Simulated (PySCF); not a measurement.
Order these species by their calculated properties.

All species are isolated and taken at one optimised geometry (atoms past krypton carry core potentials, spin–orbit coupling is left out); the electronic structure was computed with PySCF and density fitting.

The conformers computed, where there is a choice (atom-mapped SMILES and torsion angles):
- `[CH2:1]=[C:2]([CH2:3][CH3:4])[c:5]1[n:6][c:7]([CH3:8])[n:9][s:10]1`: C1–C2–C3–C4 110°, C1–C2–C5–N6 168°
- `[CH2:1]=[CH:2][CH2:3][n:4]1[cH:5][c:6]([CH3:7])[n:8][n:9]1`: C1–C2–C3–N4 -124°, C2–C3–N4–C5 55°
- `[cH:1]1[cH:2][c:3](-[c:4]2[cH:5][cH:6][s:7][cH:8]2)[cH:9][cH:10][n:11]1`: C2–C3–C4–C5 153°
- `[O:1]=[c:2]1[c:3]([Br:4])[c:5]1[C:6]([F:7])([F:8])[F:9]`: C3–C5–C6–F7 -130°
- `[CH:1]#[C:2][C:3](=[CH2:4])[Se:5][CH3:6]`: C2–C3–Se5–C6 1°

The conformers of `[SiH3]N[C@@H]1CBCCC1` aren't listed.

Question: Rank by electronic spatial extent ⟨r²⟩ about the centre of nuclear charge, lowest first (CAM-B3LYP/def2-SVPD at PBE0-D3(BJ)/def2-SVP geometries).
A. `CB(F)F`
B. `O=C1C(Br)=C1C(F)(F)F`
C. `Cc1cc[se]c1`
D. `C=C(CC)c1nc(C)ns1`
E. `C1=CC(C2=CSC=C2)=CC=N1`
F. `C=CCn1cc(C)nn1`
G. `C#CC(=C)[Se]C`

Answer: A (268 bohr²), C (853 bohr²), G (892 bohr²), F (1447 bohr²), D (1831 bohr²), B (1875 bohr²), E (2285 bohr²).

Question: Rank by lowest singlet excitation, highest first (TDDFT CAM-B3LYP/def2-SVPD at PBE0-D3(BJ)/def2-SVP geometries).
A. `[OH][Cu]<-[S]1CCCC1`
B. `c1ccc[cH+]cc1`
C. `[F][In]([F])[F]`
D. `CB(F)F`
E. `C(C=C)n1nnc(C)c1`
F. `[Se](C)C(C#C)=C`
G. `CC1=C[Se]C=C1`
H. `[SiH3]N[C@@H]1CBCCC1`

Answer: D (8.82 eV), C (6.23 eV), E (5.80 eV), H (5.55 eV), G (5.30 eV), B (4.95 eV), A (4.65 eV), F (4.49 eV).

Question: Rank by HOMO energy, lowest first (CAM-B3LYP/def2-SVPD at PBE0-D3(BJ)/def2-SVP geometries).
A. `c1ccc[cH+]cc1`
B. `[F][In]([F])[F]`
C. `c1(c(c1Br)=O)C(F)(F)F`
D. `C=CCn1cc(C)nn1`
E. `C=C(CC)C1=NC(C)=NS1`
F. `c1c(C)cc[se]1`
G. `c1nccc(c1)-c1ccsc1`

Answer: A (-14.96 eV), B (-12.93 eV), C (-9.36 eV), D (-8.49 eV), E (-8.36 eV), G (-8.09 eV), F (-7.82 eV).

Question: Rank by dipole moment, lowest first (CAM-B3LYP/def2-SVPD at PBE0-D3(BJ)/def2-SVP geometries).
A. `[F][In]([F])[F]`
B. `O=c1c(Br)c1C(F)(F)F`
C. `c1(cc[se]c1)C`
D. `CB(F)F`
E. `c1cc(-c2ccsc2)ccn1`
F. `C=CCn1cc(C)nn1`
G. `C#CC(=C)[Se]C`

Answer: A (0.07 D), C (0.79 D), G (1.26 D), D (1.73 D), E (2.51 D), B (3.01 D), F (4.59 D).

Give the two extremes of that set in atomic units.

`[F][In]([F])[F]`: 0.03 au; `C=CCn1cc(C)nn1`: 1.81 au.

Question: Rank by lowest triplet excitation (Tamm–Dancoff), highest first (TDA CAM-B3LYP/def2-SVPD at PBE0-D3(BJ)/def2-SVP geometries).
A. `[SiH3]N[C@@H]1CBCCC1`
B. `[F][In]([F])[F]`
C. `CB(F)F`
D. `CCC(c1nc(C)ns1)=C`

Answer: C (7.98 eV), B (5.56 eV), A (5.27 eV), D (3.09 eV).

Give the two extremes of that set in kJ/mol.

`C=C(CC)c1nc(C)ns1`: 298 kJ/mol; `CB(F)F`: 770 kJ/mol.

Question: Rank by vertical ionisation energy, lowest first (ΔSCF CAM-B3LYP/def2-SVPD at PBE0-D3(BJ)/def2-SVP geometries).
A. `c1ccc[cH+]cc1`
B. `C(c1nc(ns1)C)(=C)CC`
C. `CB(F)F`
D. `[F][In]([F])[F]`
E. `C=CCN1C=C(C)N=N1`
F. `c1c(c[se]c1)C`

Answer: F (8.58 eV), B (8.99 eV), E (9.20 eV), C (13.20 eV), D (14.20 eV), A (15.75 eV).

By how much do the two ends of that ranking differ?

By 7.17 eV, between `c1ccc[cH+]cc1` and `Cc1cc[se]c1`.

Cost: 11 timed runs behind this (TDDFT CAM-B3LYP/def2-SVPD; inputs of 4 to 22 atoms) took 20 s to 15 min of wall time each (median 1.7 min), on 1 to 2 threads of various AMD EPYC, Arm Neoverse and Intel Xeon processors (where recorded). Some hosts were shared with other jobs.
